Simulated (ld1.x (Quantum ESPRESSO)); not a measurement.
PBE TM dataset for Sm, scalar-relativistic all-electron reference.

samarium, norm-conserving Troullier–Martins (Kleinman–Bylander form), made with ld1.x (Quantum ESPRESSO) 7.5 (PBE, scalar-relativistic). Core [Kr] 4d10, reference 4f5 5s2 5p6 5d0 6s0 6p0 (charge +3). Waves: 5p (bound): rc 2.45 bohr; 5d (bound, empty): rc 2.85 bohr; 4f (bound): rc 0.85 bohr; 5s (bound): rc 1.90 bohr. Local part: the s channel. Core correction: none.

All-electron outer shells of the reference configuration (PBE, scalar-relativistic, ld1.x):

```
shell  level (eV)  outermost node (bohr)  outermost maximum (bohr)
   4p     -278.94                   0.30                      0.56
   4d     -160.01                   0.28                      0.58
   5s      -71.08                   0.68                      1.25
   5p      -50.00                   0.73                      1.40
   4f      -32.42                      –                      0.61
   5d      -24.45                   0.82                      1.84
   6s      -21.94                   1.62                      2.96
   6p      -16.83                   1.88                      3.48
```

Q: Does the generator finish with these settings?

A: No. ld1.x (Quantum ESPRESSO) 7.5 stopped with "run_pseudo: Errors in PS-KS equation": the pseudo-atom solver did not find the valence states with the expected number of nodes, which is the usual sign of a ghost state.

Time and hardware: the calculation behind this lasted 0.45 s of wall time on one thread (processor not recorded).
